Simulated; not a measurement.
Th2+, configuration [Rn] 5f1 7s1 (not the ground configuration). All-electron calculation, non-relativistic Kohn-Sham, PBE, spin-polarised, spherical densities, point nucleus; open shells are filled with parallel spins first (spin-orbit coupling, left out, can overturn this in heavy ions); relativity is left out, which matters for an element this heavy. Program: a radial shooting solver on a logarithmic mesh with Libxc functionals.

Normalised radial functions P(r) = r R(r), r in bohr:

```
   r/bohr * 6p up (the largest magnitude, 0.853, reaches the edge; | marks zero)
 0.001442                             *
  0.00233                             *
 0.003736                             *
 0.006037                             |*
 0.009679                             |*
  0.01564                             |  *
  0.02528                             |   *
  0.04053                             |    *
  0.06549                             *
    0.105                       *     |
   0.1697                          *  |
    0.272                             |        *
   0.4396                            *|
   0.7105               *             |
    1.139                             |          *
    1.841                             |                          *
    2.951                             |           *
    4.769                             |*
    7.646                             *
    12.36                             *
```

6p up: eigenvalue -34.952 eV, 4 radial nodes at r = 0.0674, 0.186, 0.426, 0.970 bohr, <r> = 1.95 bohr, 90 % of the charge inside 2.79 bohr.

The run behind this took 0.21 s of wall time on one thread (processor not recorded).
